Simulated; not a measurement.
This geometry of CH$_{4}$BClS (8 atoms, charge 0, multiplicity 1) is a first-order saddle point.

These are results of RKS r2SCAN-D4/6-31G* in the program, not measurements.

```xyz
8
Properties=species:S:1:pos:R:3
S -0.239 0.417 -1.665
C -0.429 0.162 0.156
B 0.878 -0.530 0.681
Cl 1.373 -2.087 0.037
H -1.188 1.370 -1.778
H -1.312 -0.465 0.347
H -0.571 1.132 0.643
H 1.579 -0.057 1.524
```

Question: Which two structures does it join? (They come from a converged band through this point; their orientation in space is the band's.)

Answer: No bond is made or broken. The dihedral H6–C2–B3–Cl4 goes from -56 to 124°.

Image 0:

```xyz
8
Properties=species:S:1:pos:R:3
S 0.159 1.285 -1.308
C -0.380 0.069 -0.050
B 0.848 -0.668 0.581
Cl 0.547 -1.903 1.798
H -1.069 1.733 -1.644
H -1.057 -0.678 -0.488
H -0.944 0.561 0.756
H 1.989 -0.456 0.299
```

Image 6:

```xyz
8
Properties=species:S:1:pos:R:3
S 0.111 1.220 -1.307
C -0.417 0.047 -0.011
B 0.729 -0.751 0.686
Cl 2.418 -0.558 0.273
H -1.127 1.659 -1.616
H -1.118 -0.699 -0.418
H -0.971 0.566 0.788
H 0.467 -1.539 1.548
```

Question: How far does it lie above each of them?

Answer: 0.061 eV above the first and 0.080 eV above the second. This is the barrier of this one path; another mechanism may lie lower.

Run time: 3.3 min on 1 thread of Arm Neoverse V1, with other jobs on the host, peak memory 0.25 GiB.
